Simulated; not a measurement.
Values are calculated unless marked as measured or tabulated.
No, configuration [Rn] 5f14 7s2. Level of theory: non-relativistic Kohn-Sham, PBE, spin-polarised, spherical densities, point nucleus; relativity is left out, which matters for an element this heavy (a radial shooting solver on a logarithmic mesh with Libxc functionals).

Radial electron density D(r) = 4 pi r^2 rho(r):

r (bohr),D(r) (e/bohr)
0.002979,46.71
0.003524,58.52
0.004135,71.21
0.004853,84.86
0.00574,99.38
0.006736,112.3
0.007969,123.4
0.009352,130.4
0.01106,133.1
0.01298,131.5
0.01536,127.3
0.01802,124.3
0.02132,126.5
0.02502,136.4
0.02959,154.8
0.03473,175.0
0.04075,189.9
0.04821,192.8
0.05657,183.5
0.06692,171.1
0.07853,169.2
0.0929,180.8
0.109,192.2
0.129,185.7
0.1513,160.8
0.179,137.6
0.2101,137.3
0.2465,148.0
0.2916,140.5
0.3422,106.5
0.4049,67.91
0.4751,52.89
0.562,55.78
0.6595,56.45
0.7802,46.17
0.9156,32.52
1.083,21.77
1.271,15.68
1.503,11.17
1.764,7.379
2.07,4.237
2.449,2.091
2.874,1.100
3.4,0.7304
3.99,0.6142
4.72,0.4941
5.539,0.3356
6.552,0.1762
7.689,0.07556
9.096,0.02376
10.67,0.005854
12.63,0.0009374
14.82,0.0001121

D(r) has 5 maxima, at r = 0.0112, 0.0456, 0.113, 0.259, 0.619 bohr, and minima at 0.0186, 0.0743, 0.194, 0.491 bohr, inside which lie 1.88, 11.41, 31.46, 62.04 electrons.

Timing: the calculation behind this took 0.51 s (wall time) on one thread (processor not recorded).
